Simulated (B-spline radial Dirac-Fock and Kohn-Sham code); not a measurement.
Form factor and incoherent scattering function of Lr⁶³⁺

System: lawrencium as Lr⁶³⁺, [Kr] 4d4.

These are calculated numbers from a radial B-spline solver; the model is Dirac-Fock orbitals of the configuration average with a finite nucleus. f₀ is the Fourier transform of the spherical electron density, S the Waller-Hartree incoherent function, and s = sin θ/λ. The electron scattering factor follows from the Mott-Bethe formula f_e = 0.023934 Å⁻¹·(Z − f₀)/s².

| s (Å⁻¹) | f₀ | S | f_e (Å) |
| --- | --- | --- | --- |
| 0 | 40.000 | 0.000 | – |
| 0.05 | 39.977 | 0.021 | 603.357 |
| 0.1 | 39.908 | 0.083 | 151.004 |
| 0.15 | 39.793 | 0.186 | 67.235 |
| 0.2 | 39.634 | 0.330 | 37.915 |
| 0.25 | 39.431 | 0.511 | 24.344 |
| 0.3 | 39.184 | 0.730 | 16.971 |
| 0.35 | 38.897 | 0.983 | 12.524 |
| 0.4 | 38.570 | 1.269 | 9.638 |
| 0.45 | 38.204 | 1.585 | 7.658 |
| 0.5 | 37.803 | 1.928 | 6.242 |
| 0.6 | 36.902 | 2.687 | 4.394 |
| 0.7 | 35.885 | 3.521 | 3.278 |
| 0.8 | 34.772 | 4.410 | 2.551 |
| 0.9 | 33.586 | 5.333 | 2.051 |
| 1 | 32.348 | 6.272 | 1.691 |
| 1.1 | 31.078 | 7.214 | 1.423 |
| 1.2 | 29.796 | 8.146 | 1.217 |
| 1.4 | 27.266 | 9.954 | 0.925 |
| 1.6 | 24.876 | 11.663 | 0.730 |
| 1.8 | 22.701 | 13.266 | 0.593 |
| 2 | 20.780 | 14.763 | 0.492 |
| 2.5 | 17.056 | 18.054 | 0.329 |
| 3 | 14.469 | 20.716 | 0.235 |
| 3.5 | 12.466 | 22.867 | 0.177 |
| 4 | 10.738 | 24.676 | 0.138 |
| 5 | 7.945 | 27.677 | 0.091 |
| 6 | 6.180 | 30.060 | 0.064 |

f₀ starts at the number of electrons, 40, and has fallen to half at s ≈ 2.10 Å⁻¹. The sum of ⟨r²⟩ over the electrons is 1.251 bohr². For an ion f_e diverges as s goes to zero, because of the net charge.
